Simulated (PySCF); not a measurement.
# Bonding in `C[C@@H](C#N)C[SiH2][SiH2][SiH2]F`

Species: C4H12FNSi3.
Numbering: `[CH3:1][C@@H:2]([C:3]#[N:4])[CH2:5][SiH2:6][SiH2:7][SiH2:8][F:9]` (hydrogens: H10, H11, H12 on C1; H13 on C2; H14, H15 on C5; H16, H17 on Si6; H18, H19 on Si7; H20, H21 on Si8)

Structure used (GFN2-xTB), in Å, numbered top down from 1:
```
atom  x, y, z in Å
C1    -3.6046   -0.1708   -0.2175
C2    -2.3063    0.5876    0.0854
C3    -2.2767    0.9171    1.4905
N4    -2.2626    1.1475    2.6104
C5    -1.0644   -0.2373   -0.2737
Si6    0.5859    0.7186   -0.1108
Si7    2.3507   -0.7594   -0.4402
Si8    4.4484    0.0502    0.0643
F9     4.3747    1.6430   -0.2178
H10   -3.6704   -0.3811   -1.2832
H11   -4.4723    0.4165    0.0770
H12   -3.6262   -1.1137    0.3263
H13   -2.2987    1.5294   -0.4776
H14   -1.0418   -1.1268    0.3597
H15   -1.1800   -0.5931   -1.2998
H16    0.5187    1.8006   -1.1065
H17    0.6011    1.3640    1.2063
H18    2.1421   -1.9936    0.3402
H19    2.3398   -1.2536   -1.8307
H20    5.5745   -0.3656   -0.7664
H21    4.8591   -0.0079    1.4637
```

Bond orders from the PBE0/pcSseg-1 density (PySCF). One conformer (not necessarily the lowest) at the GFN2-xTB geometry, without solvent, vibrations or thermal averaging.

Question: Where do the orders between heavy atoms depart from those drawn in the SMILES?

Answer: The largest departure is 0.122, at C5–Si6 (drawn single, 0.878). Drawn single, order below 0.88: C5–Si6 (0.878).

Question: Give the Mayer order of every bond, beside its length.

Answer: 
```csv
bond,drawn as,length (Å),Mayer order
C1–C2,single,1.534,1.026
C2–C3,single,1.444,0.968
C3–N4,triple,1.143,3.058
C2–C5,single,1.534,0.999
C5–Si6,single,1.914,0.878
Si6–Si7,single,2.325,0.896
Si7–Si8,single,2.304,0.883
Si8–F9,single,1.619,0.885
C1–H10,single,1.088,0.962
C1–H11,single,1.088,0.960
C1–H12,single,1.089,0.962
C2–H13,single,1.097,0.916
C5–H14,single,1.092,0.941
C5–H15,single,1.092,0.945
Si6–H16,single,1.472,0.942
Si6–H17,single,1.467,0.944
Si7–H18,single,1.475,0.916
Si7–H19,single,1.476,0.926
Si8–H20,single,1.460,0.916
Si8–H21,single,1.460,0.913
```

Bonds between the same two heavy elements. C–C: lowest C2–C3 (0.968, 1.444 Å), highest C1–C2 (1.026, 1.534 Å); in 2 of the 3 pairs the longer bond (by over 0.003 Å) has the higher order (by 0.02 or more). Si–Si: all 2 within 0.02 of one another (0.883 to 0.896).

Question: Sum the orders of all bonds at each heavy atom with more than one neighbour and set the sums beside the valence in the SMILES.

Answer: C1 3.910 (drawn 4), C2 3.909 (drawn 4), C3 4.026 (drawn 4), C5 3.763 (drawn 4), Si6 3.660 (drawn 4), Si7 3.621 (drawn 4), Si8 3.597 (drawn 4). Orders between atoms that aren't bonded are not in these sums.

For a closed shell the Mayer order of atoms A and B is Σ (PS)μν (PS)νμ over the basis functions μ on A and ν on B, with P the density and S the overlap matrix.

The PBE0/pcSseg-1 NMR shielding run behind this (21 atoms in its input) took 4.4 min of wall time on one thread of Intel Xeon at 2.5 GHz, with a peak memory of 1.1 GiB. The host was shared, so the time is rough.
